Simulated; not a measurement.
Species: Cf LIV. Configuration: [Kr] 4d9.

Method: scalar-relativistic Kohn-Sham, LDA (Slater exchange, VWN5 correlation), spin-polarised, spherical densities, finite nucleus; open shells are filled with parallel spins first (spin-orbit coupling, left out, can overturn this in heavy ions); Fermi nuclear charge, rms radius 5.84 fm (estimated from 0.836 A^(1/3) + 0.57 fm); computed with a radial shooting solver on a logarithmic mesh with Libxc functionals.

Energy parts (eV):
total: -840449.66
kinetic: 1026510.40
electron-nucleus: -2028120.69
Hartree: 172048.64
exchange-correlation: -10888.02

Orbitals (lengths in bohr, moments of r in powers of bohr; r(max) is where P^2 peaks):
| orbital | occ. | eigenvalue (eV) | r(max) |
|---|---|---|---|
| 1s up | 1 | -138091.6 | 0.007219 |
| 1s down | 1 | -138091.5 | 0.007219 |
| 2s up | 1 | -28653.29 | 0.04373 |
| 2s down | 1 | -28651.79 | 0.04373 |
| 2p up | 3 | -23766.36 | 0.03807 |
| 2p down | 3 | -23765.01 | 0.03807 |
| 3s up | 1 | -9339.991 | 0.1240 |
| 3s down | 1 | -9338.983 | 0.1240 |
| 3p up | 3 | -7994.631 | 0.1281 |
| 3p down | 3 | -7993.551 | 0.1281 |
| 3d up | 5 | -6955.520 | 0.1049 |
| 3d down | 5 | -6954.130 | 0.1049 |
| 4s up | 1 | -4154.923 | 0.2661 |
| 4s down | 1 | -4151.838 | 0.2661 |
| 4p up | 3 | -3674.412 | 0.2834 |
| 4p down | 3 | -3671.401 | 0.2834 |
| 4d up | 5 | -3264.766 | 0.2797 |
| 4d down | 4 | -3261.727 | 0.2797 |
| 5s up | 0 | -2321.903 | 0.4845 |
| 5s down | 0 | -2320.384 | 0.4847 |
| 5p up | 0 | -2110.017 | 0.5172 |
| 5p down | 0 | -2108.667 | 0.5174 |

The highest occupied level is 4d down at -3261.7 eV. Summed over all electrons, <r^2> = 1.978 bohr^2, which gives a Langevin (diamagnetic) susceptibility term of -1.57 x 10^-6 cm^3/mol. For comparison, the ionisation energy in NIST's Atomic Spectra Database is 3261 eV (theoretical). In exact Kohn-Sham theory the highest level is minus the ionisation energy, but local and semilocal functionals leave it too shallow, through self-interaction and a potential that decays too fast; potentials with the right tail come closer. The electron density at the nucleus is 1.143e+07 e/bohr^3 (large components only). Spin moment in Bohr magnetons: 1. The spin density at the nucleus is -45.89 e/bohr^3 (1s -8.67, 2s -39.02, 3s -3.79, 4s 5.58).

The run behind this took 0.26 s on one thread (processor not recorded).
